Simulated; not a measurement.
Method: B3LYP-D3(BJ)/def2-TZVP run with an electronic-structure code. No frequencies were computed at this level; a stability line speaks of the orbitals, not of the geometry.

Input:
```yaml
crystal:
  periodic: [false, false, false]
  atoms:
    - { symbol: B, position_ang: [-0.765824, 0.313644, 0.081084] }
    - { symbol: Ge, position_ang: [0.681809, -0.933808, 0.700076] }
    - { symbol: Cl, position_ang: [2.36986, -0.653597, -0.624293] }
    - { symbol: H, position_ang: [-0.52518, 0.979765, -0.843781] }
    - { symbol: H, position_ang: [-1.760663, 0.293997, 0.686912] }
basis:
  gaussian: { orbitals: def2-tzvp }
hamiltonian:
  xc: b3lyp
  dispersion: d3bj
relax:
  max_steps: 150
magnetization:
  spin_polarized: true
  initial_magnetization: 2
```

Output:

```
Functional definition: B3LYP
909 factors; their error is unknown
mean field evaluation 1: about -69745.4951 eV, gradient 2.9e1 eV
mean field evaluation 2: about -69738.1899 eV, gradient 4.3e1 eV
mean field evaluation 4: about -69750.8037 eV, gradient 2.3e0 eV
mean field evaluation 8: about -69750.8268 eV, gradient 1.2e-1 eV
mean field evaluation 16: about -69751.0690 eV, gradient 1.2e-4 eV
mean field -69751.06898107 eV, -2563.3045060815 hartree, gradient 1.6e-5 eV, S^2 2.003967; 0 other end points of the search recorded, 0 dependent functions left out
reference -69751.06921563 eV, -2563.3045147016 hartree; 29, 27 occupied and 99, 101 virtual orbitals, 909 factors
relax step   1: F+E_penalty+E_count = -69751.27400681 eV  Δ(F+E_penalty+E_count) = +0.000e0 eV  max|allowed force component| = 4.271e-1 eV/Å  Δτ_max = 0.0000 Å  (32 SCF iters, accepted)
these checks for a lower state are left out or cut short: starts, cluster_reference, orbital_swaps, neighbouring_geometries, increment
909 factors; their error is unknown
mean field -69751.12974604 eV, -2563.3067391533 hartree, gradient 9.1e-6 eV, S^2 2.003923; 0 other end points of the search recorded, 0 dependent functions left out
reference -69751.12998316 eV, -2563.3067478671 hartree; 29, 27 occupied and 99, 101 virtual orbitals, 909 factors
relax step   2: F+E_penalty+E_count = -69751.32949392 eV  Δ(F+E_penalty+E_count) = -5.549e-2 eV  max|allowed force component| = 1.407e-1 eV/Å  Δτ_max = 0.1404 Å  (35 SCF iters, accepted)
these checks for a lower state are left out or cut short: starts, cluster_reference, orbital_swaps, neighbouring_geometries, increment
909 factors; their error is unknown
mean field evaluation 32: about -69751.1324 eV, gradient 1.6e-5 eV
mean field -69751.13242952 eV, -2563.3068377693 hartree, gradient 1.6e-5 eV, S^2 2.003929; 0 other end points of the search recorded, 0 dependent functions left out
reference -69751.13266664 eV, -2563.3068464833 hartree; 29, 27 occupied and 99, 101 virtual orbitals, 909 factors
relax step   3: F+E_penalty+E_count = -69751.33225052 eV  Δ(F+E_penalty+E_count) = -2.757e-3 eV  max|allowed force component| = 2.566e-2 eV/Å  Δτ_max = 0.0190 Å  (35 SCF iters, accepted)
these checks for a lower state are left out or cut short: starts, cluster_reference, orbital_swaps, neighbouring_geometries, increment
909 factors; their error is unknown
mean field -69751.13320862 eV, -2563.3068664005 hartree, gradient 1.6e-5 eV, S^2 2.003925; 0 other end points of the search recorded, 0 dependent functions left out
reference -69751.13344592 eV, -2563.3068751212 hartree; 29, 27 occupied and 99, 101 virtual orbitals, 909 factors
relax step   4: F+E_penalty+E_count = -69751.33277477 eV  Δ(F+E_penalty+E_count) = -5.243e-4 eV  max|allowed force component| = 1.794e-2 eV/Å  Δτ_max = 0.0147 Å  (36 SCF iters, accepted)
these checks for a lower state are left out or cut short: starts, cluster_reference, orbital_swaps, neighbouring_geometries, increment
909 factors; their error is unknown
mean field -69751.13354142 eV, -2563.3068786307 hartree, gradient 1.5e-5 eV, S^2 2.003907; 0 other end points of the search recorded, 0 dependent functions left out
reference -69751.13377882 eV, -2563.3068873551 hartree; 29, 27 occupied and 99, 101 virtual orbitals, 909 factors
relax step   5: F+E_penalty+E_count = -69751.33284401 eV  Δ(F+E_penalty+E_count) = -6.924e-5 eV  max|allowed force component| = 1.916e-2 eV/Å  Δτ_max = 0.0108 Å  (35 SCF iters, accepted)
these checks for a lower state are left out or cut short: starts, cluster_reference, orbital_swaps, neighbouring_geometries, increment
909 factors; their error is unknown
mean field -69751.13355883 eV, -2563.3068792706 hartree, gradient 1.2e-5 eV, S^2 2.003913; 0 other end points of the search recorded, 0 dependent functions left out
reference -69751.13379627 eV, -2563.3068879962 hartree; 29, 27 occupied and 99, 101 virtual orbitals, 909 factors
relax step   6: F+E_penalty+E_count = -69751.33286468 eV  Δ(F+E_penalty+E_count) = -2.067e-5 eV  max|allowed force component| = 9.914e-4 eV/Å  Δτ_max = 0.0012 Å  (29 SCF iters, accepted)
909 factors; their error is unknown
mean field evaluation 64: about -69751.1335 eV, gradient 1.2e-1 eV
mean field -69751.13355883 eV, -2563.3068792706 hartree, gradient 1.4e-5 eV, S^2 2.003913; 1 other end points of the search recorded, 0 dependent functions left out
reference -69751.13379627 eV, -2563.3068879962 hartree; 29, 27 occupied and 99, 101 virtual orbitals, 909 factors
Total energy: -69751.33310212 eV, -2563.3142123511 hartree
Atom 0 at    -0.822686     0.337901     0.085684 Å, force     0.000804    -0.000157    -0.000243 eV/Å
Atom 1 at     0.703736    -0.889792     0.634237 Å, force    -0.000561    -0.000904     0.000991 eV/Å
Atom 2 at     2.500810    -0.739470    -0.599237 Å, force     0.000490     0.000420    -0.000490 eV/Å
Atom 3 at    -0.572467     1.013715    -0.856555 Å, force    -0.000590     0.000312    -0.000259 eV/Å
Atom 4 at    -1.809391     0.277647     0.735869 Å, force    -0.000143     0.000328     0.000000 eV/Å
Dipole moment:    -0.191673    -0.087324     0.215550 e Å
```

Cost: roughly 40 core-seconds.
